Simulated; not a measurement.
Computed with an electronic-structure code on PBE0-D4/def2-TZVP structures; ΔE is electronic, products minus reactants. CCSD(T)/CBS is the MP2 limit (def2-TZVPP, def2-QZVPP) plus CCSD(T) − MP2 in def2-TZVPP, frozen cores. One conformer a species, not always the lowest.

`FC(F)[SiH2][SiH3]` + `C[SiH](N)O` → `C[SiH](N)O[SiH3]` + `FC(F)[SiH3]`  (cleavage of the Si–Si bond)

`FC(F)[SiH2][SiH3]`:

Cartesian coordinates in Å:
```
F -0.349 -1.677 1.487
C -1.158 -0.650 1.090
F -1.007 0.359 2.000
Si -0.642 -0.041 -0.662
Si 1.586 0.669 -0.614
H -2.193 -1.004 1.167
H -1.572 1.059 -1.032
H -0.847 -1.181 -1.595
H 2.467 -0.456 -0.209
H 1.739 1.794 0.343
H 1.977 1.129 -1.974
```

`C[SiH](N)O`:

```xyz
11

C     0.744   -0.688    1.051
Si    0.039    0.599   -0.095
N    -1.460   -0.013   -0.664
O     1.022    0.946   -1.373
H     1.740   -0.389    1.387
H     0.117   -0.814    1.938
H     0.832   -1.658    0.555
H    -0.058    1.913    0.593
H    -2.101    0.562   -1.187
H    -1.946   -0.729   -0.151
H     1.070    0.272   -2.054
```

`C[SiH](N)O[SiH3]`:

```xyz
14

C     0.257    0.538    2.098
Si    0.597   -0.302    0.481
N    -0.330   -1.733    0.359
O     0.286    0.805   -0.702
Si   -0.352    0.860   -2.203
H     0.561   -0.091    2.938
H     0.795    1.486    2.160
H    -0.810    0.756    2.204
H     2.015   -0.716    0.323
H    -0.071   -2.485   -0.256
H    -1.301   -1.776    0.618
H     0.220   -0.209   -3.068
H    -1.829    0.685   -2.157
H    -0.039    2.184   -2.796
```

`FC(F)[SiH3]`:

Z-matrix (Å, degrees):
```
C
F 1 1.366
Si 1 1.920 2 110.1
F 1 1.366 2 107.4 3 119.9
H 1 1.097 2 107.2 3 -125.2
H 3 1.484 1 108.1 2 179.5
H 3 1.484 1 108.1 2 -61.3
H 3 1.481 1 108.3 2 59.1
```

```csv
species,CCSD(T)/CBS(def2) energy (Eh)
`FC(F)[SiH2][SiH3]`,-819.37486
`C[SiH](N)O`,-461.32134
`C[SiH](N)O[SiH3]`,-751.64176
`FC(F)[SiH3]`,-529.09339
```

Q: Work out ΔE.

A: ΔE = (-751.64176) + (-529.09339) − (-819.37486) − (-461.32134) = -0.03895 Eh = -24.4 kcal/mol.

Largest T1 diagnostic among the species: 0.013.

From PBE to PBE0 (25 % exact exchange), in def2-TZVPP and without D4, ΔE moves by −2.1 kcal/mol. In def2-TZVPP, CCSD(T) changes the Hartree–Fock value by +6.5 kcal/mol (the triples alone add +0.8 kcal/mol) and MP2 changes it by +4.7 kcal/mol.

Wall times of runs on species here (8 to 14 atoms): PBE0-D4/def2-TZVPP single point (4 runs), 1.9 to 3.5 s each on 2 to 4 threads, plus one NVIDIA H100 GPU for one of the runs; MP2/def2-QZVPP single point (4 runs), 3.5 to 26 s each on 2 to 4 threads, plus one NVIDIA H100 GPU for one of the runs; CCSD(T)/def2-TZVPP single point (4 runs), 4.2 s to 2.9 min each on 2 to 4 threads, plus one NVIDIA H100 GPU for one of the runs; PBE0-D4/def2-TZVP vibrational analysis (2 runs), 77 s to 2.5 min each on 2 threads. They ran on various AMD EPYC and Arm Neoverse processors (where recorded). Some hosts and some GPUs were shared with other jobs. The program was a development build.
